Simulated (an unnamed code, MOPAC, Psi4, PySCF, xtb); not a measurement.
Donor–acceptor adduct: BFH2 (SMILES BF) (first 4 atoms) with NH3 (SMILES N); geometry from B3LYP-D3(BJ)/def2-TZVP.
(charge 0, multiplicity 1):
```xyz
8

B     -0.1265    -0.3731     1.4373
F      0.9369     0.3792     0.9221
H     -1.2210     0.0935     1.2095
H     -0.0257    -1.5662     1.2531
N      0.0579    -0.1965     3.0941
H      0.0077     0.7869     3.3481
H      0.9651    -0.5522     3.3849
H     -0.6664    -0.7006     3.5976
```

```csv
level,interaction energy (kcal/mol),"minus MP2/CBS(aug-cc-pVTZ, aug-cc-pVQZ) + ΔCCSD(T)/aug-cc-pVDZ",cost
AM1,-39.11,-1.37,-
PM3,-66.72,-28.97,-
PM7,-37.15,0.60,-
GFN1-xTB,-35.17,2.58,-
HF/3-21G (no counterpoise),-47.96,-10.22,-
HF/6-31G*,-32.34,5.40,-
HF/6-31G* (no counterpoise),-35.73,2.01,-
HF/aug-cc-pVDZ,-31.52,6.23,-
HF/aug-cc-pVTZ,-32.65,5.09,-
HF/aug-cc-pVQZ,-32.73,5.02,-
PBE/def2-TZVPPD,-37.17,0.58,×1
PBE-D3(BJ)/def2-TZVPPD,-38.36,-0.62,×1
PBE-D4/def2-TZVPPD,-38.27,-0.53,×1
BLYP/def2-TZVPPD,-31.07,6.67,×0.6
BLYP-D3(BJ)/def2-TZVPPD,-33.52,4.22,×0.6
BP86/6-31G* (no counterpoise),-38.43,-0.69,-
revPBE/def2-TZVPPD,-32.43,5.31,×0.8
revPBE-D3(BJ)/def2-TZVPPD,-35.56,2.19,×0.8
revPBE-D4/def2-TZVPPD,-36.46,1.28,×0.8
r2SCAN-D3(BJ)/def2-TZVPPD,-39.94,-2.19,×1
r2SCAN-D4/def2-TZVPPD,-39.89,-2.14,×1
B97M-V/def2-TZVPPD,-38.52,-0.77,×2
B3LYP/6-311+G** (no counterpoise),-35.65,2.10,-
B3LYP/def2-TZVPPD,-34.65,3.10,×1
B3LYP-D3(BJ)/def2-TZVPPD,-36.63,1.11,×1
B3LYP-D4/def2-TZVPPD,-36.42,1.32,×1
PBE0/def2-TZVPPD,-39.67,-1.93,×1
BHLYP-D4/def2-TZVPPD,-38.80,-1.05,×1
M06-2X/6-31G* (no counterpoise),-42.69,-4.95,-
CAM-B3LYP-D4/def2-TZVPPD,-38.40,-0.66,×1
wB97X-V/def2-TZVPPD,-37.99,-0.25,×2
B2PLYP-D4/def2-TZVPPD,-36.42,1.33,×2
MP2/6-31G*,-33.64,4.10,-
MP2/aug-cc-pVTZ,-37.25,0.50,×3
"MP2/CBS(aug-cc-pVTZ, aug-cc-pVQZ)",-38.80,-1.06,×6
SCS-MP2/aug-cc-pVDZ,-32.23,5.51,-
CCSD/aug-cc-pVDZ,-32.89,4.85,-
CCSD(T)/aug-cc-pVDZ,-32.94,4.80,×4
"MP2/CBS(aug-cc-pVTZ, aug-cc-pVQZ) + ΔCCSD(T)/aug-cc-pVDZ",-37.74,0.00,×9
SAPT0/jun-cc-pV(D+d)Z,-45.36,-7.62,-
```

 The comparison column counts from a level with limits of its own.

The rows run from -66.72 (PM3) to -31.07 kcal/mol (BLYP/def2-TZVPPD). The dispersion term adds -1.20 in PBE-D3(BJ), -1.11 in PBE-D4, -2.45 in BLYP-D3(BJ). The 7 functionals in def2-TZVPPD without D3 or D4 span 8.60, from PBE0 to BLYP.

Interaction energies are E(AB) − E(A) − E(B) at the monomers' geometry in the complex; basis-set methods are counterpoise corrected. Rows marked so take none.

Frozen-core correlation. CBS(a, b) extrapolates the correlation energy as X⁻³ and adds the Hartree–Fock energy of set b. Rows in 3-21G, 6-311+G**, 6-31G* carry no dispersion term and start afresh at each structure (6-31G* with six Cartesian d functions). MP2/6-31G* freezes PySCF's default core. The state reached by AM1, PM3, PM7 isn't checked; PM7 holds dispersion and hydrogen-bond terms.

The values were computed with the unnamed code with Gaussian orbitals; MOPAC for AM1, PM3, PM7 (differences of heats of formation); Psi4 for SAPT; PySCF for 3-21G rows, 6-311+G** rows, 6-31G* rows, the dispersion terms; xtb for the GFN methods. Each number belongs to the level named beside it.

Costs are rough ratios of core time to PBE/def2-TZVPPD (about 4 s over the structures, on one shared machine); a dash marks a level with no comparable run of its own.
